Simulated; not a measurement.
Computed with an electronic-structure code on PBE0-D4/def2-TZVP structures; ΔE is electronic, products minus reactants. CBS: MP2 limit from def2 TZ/QZ plus the TZ coupled-cluster correction, frozen cores. DFT in def2-TZVPP. One conformer a species, not always the lowest.

`CN([SiH2]Cl)[SiH2]Cl` + `NCS` → `NC(S)[SiH2]Cl` + `CN[SiH2]Cl`  (formal exchange of groups at the Si–N bond)

`CN([SiH2]Cl)[SiH2]Cl`:

Z-matrix (Å, degrees):
```
C
N 1 1.467
H 1 1.093 2 110.5
H 1 1.094 2 111.7 3 -120.2
H 1 1.093 2 110.7 3 118.6
Si 2 1.713 1 118.1 3 23.8
Si 2 1.716 1 117.6 3 -160.8
Cl 6 2.063 2 112.0 1 72.3
H 6 1.477 2 108.9 1 -168.8
H 6 1.480 2 109.6 1 -44.4
Cl 7 2.060 2 110.6 1 68.6
H 7 1.477 2 108.6 1 -172.3
H 7 1.480 2 111.0 1 -47.9
```

`NCS`:

Cartesian coordinates in Å:
```
N 1.001 0.483 0.246
C -0.228 -0.267 0.364
S -1.651 0.609 -0.333
H 1.759 -0.005 0.711
H 1.259 0.604 -0.725
H -0.466 -0.384 1.423
H -0.215 -1.270 -0.080
H -1.461 0.231 -1.606
```

`NC(S)[SiH2]Cl`:

Cartesian coordinates in Å:
```
N -1.212 0.545 -0.780
C -0.019 0.557 0.049
S 1.393 1.253 -0.835
Si 0.569 -1.128 0.693
Cl -1.096 -2.088 1.443
H -1.034 0.051 -1.647
H -1.973 0.073 -0.301
H -0.210 1.185 0.926
H 0.931 2.513 -0.920
H 1.098 -1.950 -0.422
H 1.554 -1.011 1.792
```

`CN[SiH2]Cl`:

```xyz
10

C    -0.399    0.126   -1.349
N    -0.675    0.047    0.072
Si    0.498   -0.316    1.244
Cl    1.932    1.157    1.525
H    -0.086    1.125   -1.671
H    -1.276   -0.167   -1.932
H     0.406   -0.569   -1.601
H    -1.470    0.596    0.360
H    -0.187   -0.487    2.543
H     1.256   -1.510    0.808
```

CCSD(T)/CBS gives +16.6 kcal/mol.

(1) Another level gave +16.9 kcal/mol. Which?
A. CCSD(T)/def2-TZVPP
B. HF/def2-TZVPP
C. PBE/def2-TZVPP
D. r2SCAN-D4/def2-TZVPP

Largest T1 diagnostic among the species: 0.011.

## Answers

(1) A. CCSD(T)/def2-TZVPP 16.9, PBE 13.1, r2SCAN-D4 15.3, HF/def2-TZVPP 18.8 kcal/mol.

In def2-TZVPP, CCSD(T) changes the Hartree–Fock value by −1.9 kcal/mol (the triples alone add −0.4 kcal/mol) and MP2 changes it by −1.7 kcal/mol. From PBE to PBE0 (25 % exact exchange), in def2-TZVPP and without D4, ΔE moves by +1.3 kcal/mol.

CCSD(T)/CBS has its own doubt, a few kJ/mol and more with outer-core shells, so smaller differences from it don't rank the levels.

Wall-clock times of runs on species here (8 to 13 atoms): PBE0-D4/def2-TZVPP single point (4 runs), 1.8 to 4.4 s each on 2 to 4 threads, plus one NVIDIA H100 GPU for one of the runs; r2SCAN-D4/def2-TZVPP single point (4 runs), 3.1 to 6.5 s each on 2 to 4 threads, plus one NVIDIA H100 GPU for one of the runs; CCSD(T)/def2-TZVPP single point (4 runs), 3.9 s to 3.6 min each on 2 to 4 threads, plus one NVIDIA H100 GPU for one of the runs; PBE0-D4/def2-TZVP vibrational analysis (3 runs), 53 s to 3.3 min each on 2 to 4 threads. They ran on various AMD EPYC and Arm Neoverse processors (where recorded). Some hosts and some GPUs were shared, so the times are rough. The program was a development build.
